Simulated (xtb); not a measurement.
CeF₄, singlet, geometry from GFN2-xTB (such geometries of metal compounds can be far from the true shape).

Input for xtb:
```
$ xtb mol.xyz --gfn 2 --etemp 3000 --json

# file mol.xyz
5

Ce     0.00000000     0.00000000     0.00000000
F      1.33903802     0.94497572    -1.23105008
F      1.00395844    -1.27976711     1.24729701
F     -1.33914380    -1.06043899    -1.13298246
F     -1.00385266     1.39523038     1.11673553
```

Q: What does this run give for the total energy (a free energy at this electronic temperature), partial charges in atom order, dipole moment, HOMO-LUMO gap?

A: 
The total energy (a free energy at this electronic temperature) comes out as -20.2447 Eh and the partial charges in atom order is Ce1 1.06, F2 -0.26, F3 -0.26, F4 -0.26, F5 -0.26. The dipole moment is 0.00 D. The HOMO-LUMO gap comes out as 4.99 eV. These values aren't those of the true closed-shell singlet: GFN2-xTB keeps one 4f electron in cerium's core, as suits Ce(III). In this Ce(IV) compound that leaves an odd number of valence electrons, with a hole spread over the fluorine levels below the gap.
